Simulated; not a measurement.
Pa49+, configuration [Kr] 4d6.

All-electron calculation, Dirac Kohn-Sham, exchange-only PBE, spin-unpolarised, spherical densities, finite nucleus; open shells fill j = l - 1/2 first; Fermi nuclear charge, rms radius 5.6995 fm. Program: a radial shooting solver on a logarithmic mesh with Libxc functionals.

Energy parts (eV):
total: -696788.48
kinetic: 857052.16
electron-nucleus: -1689548.99
Hartree: 145683.70
exchange: -9975.35

Orbitals (lengths in bohr, moments of r in powers of bohr; <r^-3> diverges for s and p1/2):
| orbital | occ. | eigenvalue (eV) | <1/r> | <r^-3> |
|---|---|---|---|---|
| 1s1/2 | 2 | -115054.2 | 120.1 | - |
| 2s1/2 | 2 | -23372.29 | 30.31 | - |
| 2p1/2 | 2 | -22637.38 | 30.29 | - |
| 2p3/2 | 4 | -19010.93 | 22.51 | 33980 |
| 3s1/2 | 2 | -7631.298 | 11.16 | - |
| 3p1/2 | 2 | -7300.254 | 11.07 | - |
| 3p3/2 | 4 | -6448.423 | 9.024 | 8615 |
| 3d3/2 | 4 | -5925.242 | 8.903 | 1527 |
| 3d5/2 | 6 | -5750.428 | 8.487 | 1185 |
| 4s1/2 | 2 | -3436.152 | 5.211 | - |
| 4p1/2 | 2 | -3288.059 | 5.130 | - |
| 4p3/2 | 4 | -3016.221 | 4.429 | 2845 |
| 4d3/2 | 4 | -2785.805 | 4.304 | 499.6 |
| 4d5/2 | 2 | -2730.403 | 4.160 | 382.0 |

The highest occupied level is 4d5/2 at -2730.4 eV. Summed over all electrons, <r^2> = 2.026 bohr^2, which gives a Langevin (diamagnetic) susceptibility term of -1.6 x 10^-6 cm^3/mol. The density falls to 0.001 e/bohr^3 at r = 0.88 bohr. The electron density at the nucleus is 5.722e+06 e/bohr^3. For comparison, the ionisation energy in NIST's Atomic Spectra Database is 2766 eV (theoretical). In exact Kohn-Sham theory the highest level is minus the ionisation energy, but local and semilocal functionals leave it too shallow, through self-interaction and a potential that decays too fast; potentials with the right tail come closer.

Beside tabulated values, note that spin-unpolarised runs miss the spin-polarisation part of the exchange energy of open shells.

The run behind this took 0.1 s of wall time on one thread (processor not recorded).
